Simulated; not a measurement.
The numbers below are computed, except where a source is named.
The holmium ion Ho50+, configuration [Ne] 3s2 3p5 (the NIST ground configuration). Level of theory: scalar-relativistic Kohn-Sham, PBE, spin-unpolarised, spherical densities, finite nucleus; Fermi nuclear charge, rms radius 5.2022 fm (a radial shooting solver on a logarithmic mesh with Libxc functionals).

Local quantities along the radius. ELF = 1/(1 + alpha^2) is the electron localisation function; alpha = (tau - tau_W)/tau_unif compares the Pauli kinetic energy density with that of the uniform gas; r v_xc is r times the local exchange-correlation potential (hartree bohr); -r V(r) is the screened charge that the Kohn-Sham potential presents (atomic units); s = |grad rho|/(2 (3 pi^2)^(1/3) rho^(4/3)) is the reduced gradient. tau is taken from the large components.

r (bohr)	ELF	alpha	r v_xc	-r V(r)	s
0.001063	0.999	0.02337	-0.1253	66.77	0.8281
0.001351	0.999	0.02422	-0.1389	66.69	0.7407
0.001703	0.999	0.02560	-0.1564	66.59	0.6756
0.002148	0.999	0.02772	-0.1784	66.47	0.6268
0.002731	0.999	0.03102	-0.2062	66.31	0.5913
0.003444	0.999	0.03583	-0.2383	66.11	0.5698
0.004378	0.998	0.04346	-0.2766	65.86	0.5601
0.005521	0.997	0.05514	-0.3180	65.56	0.5624
0.007019	0.994	0.07520	-0.3640	65.18	0.5774
0.008852	0.988	0.1093	-0.4091	64.72	0.6046
0.01116	0.971	0.1726	-0.4516	64.18	0.6442
0.01419	0.916	0.3033	-0.4884	63.52	0.6932
0.0179	0.763	0.5569	-0.5143	62.76	0.7285
0.02275	0.496	1.008	-0.5319	61.85	0.6995
0.02869	0.337	1.403	-0.5495	60.84	0.5525
0.03648	0.391	1.247	-0.6128	59.72	0.3603
0.046	0.611	0.7973	-0.7292	58.57	0.3028
0.05801	0.788	0.5192	-0.8311	57.36	0.3837
0.07375	0.820	0.4683	-0.8674	56.08	0.5627
0.093	0.608	0.8027	-0.8128	54.86	0.7878
0.1182	0.181	2.127	-0.7116	53.66	0.7586
0.1491	0.260	1.688	-0.7436	52.68	0.3098
0.1895	0.765	0.5539	-0.9504	51.97	0.3850
0.239	0.884	0.3623	-0.9097	51.30	0.7852
0.3015	0.809	0.4862	-0.6787	50.78	1.557
0.3832	0.419	1.177	-0.5557	50.57	3.563
0.4833	0.039	4.937	-0.3801	50.38	9.908
0.6144	0.001	44.50	-0.1383	50.14	39.33

On this mesh the ELF has minima near r = 0.032, 0.13 bohr, which separate the shells, and maxima near 0.065 (0.82), 0.24 (0.88).

Time and hardware: the calculation behind this took 0.09 s (wall time) on one thread of Arm Neoverse N1. The host was shared, so the time is rough.
